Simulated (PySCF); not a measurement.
## C2H7GaO2Zn

The system: C2H7GaO2Zn, a small molecule; neutral, singlet. The structure, one conformer, was relaxed in the gas phase by PBE0-D3(BJ)/def2-SVP. No frequency run checks that it is a minimum.

SMILES: [CH3][Ga]([CH3])[O][Zn][OH]

```xyz
13

O    -0.694   -3.044   -3.022
Zn   -0.784   -1.600   -2.004
O    -0.928   -0.211   -0.941
Ga   -0.043    0.490    0.436
C    -0.981    1.976    1.311
C     1.719   -0.273    0.881
H    -0.956   -2.892   -3.935
H    -1.200    2.763    0.573
H    -1.947    1.618    1.701
H    -0.408    2.416    2.140
H     2.473    0.099    0.167
H     2.046    0.013    1.892
H     1.714   -1.372    0.810
```
(Å; atoms numbered from 1)

Shieldings: GIAO PBE0/pcSseg-1. Shifts are against computed references at the same level: C TMS (σ 184.4 ppm), H TMS (σ 31.27 ppm). Core levels by delta-SCF with SCAN, pcX-2 on the ionised atom and pcseg-1 elsewhere, spin-free X2C; from the vacuum level, for chosen atoms.

Problem. Give the NMR and core-level values of the distinct atoms.

Solution. 
| atoms | bonded to | σ (ppm) | δ (ppm) | core level (eV) |
| --- | --- | --- | --- | --- |
| O1 | 1 Zn + 1 H | 373.0 | - | 1s 537.41 |
| Zn2 | 2 O | 1601.3 | - | - |
| O3 | 1 Ga + 1 Zn | 238.1 | - | 1s 535.93 |
| Ga4 | 2 C + 1 O | 1201.6 | - | - |
| C5 | 1 Ga + 3 H | 189.1 | -4.7 | 1s 289.74 |
| C6 | 1 Ga + 3 H | 186.6 | -2.2 | 1s 289.81 |
| H7 | 1 O | 31.56 | -0.29 | - |
| H8 H9 H10 | 1 C | 31.23 | 0.04 | - |
| H11 H12 H13 | 1 C | 31.30 | -0.03 | - |

Values are those of this one static structure, with the three H of a rotating XH3 group averaged; atoms that internal rotation interchanges would show their mean in an NMR spectrum.

Problem. Which of O1, O3 holds its core electrons tightest, and by how much against the loosest?

Solution. O1 (bonded to 1 Zn + 1 H), by 1.47 eV over O3 (bonded to 1 Ga + 1 Zn).

Problem. By CAM-B3LYP/def2-SVPD (TDDFT singlets, Tamm-Dancoff triplets, ionisation by delta-SCF), where does absorption start, and what does vertical ionisation take?

Solution. The lowest singlet lies at 5.49 eV (f 0.024), the strongest of the first 6 at 6.24 eV (f 0.090), the lowest triplet at 5.10 eV; vertical ionisation takes 9.42 eV.

Shieldings and excitations lack spin-orbit coupling, which matters at and next to atoms heavier than Zn.

Run times: 3 timed runs behind this (inputs of 13 atoms) took 39 s to 6 min of wall time each, on one thread of Arm Neoverse V1. Among them: PBE0/pcSseg-1 NMR shielding, 43 s; TDDFT CAM-B3LYP/def2-SVPD, 6 min. The times give a sense of scale, and aren't a controlled comparison. The hosts were shared with other jobs.
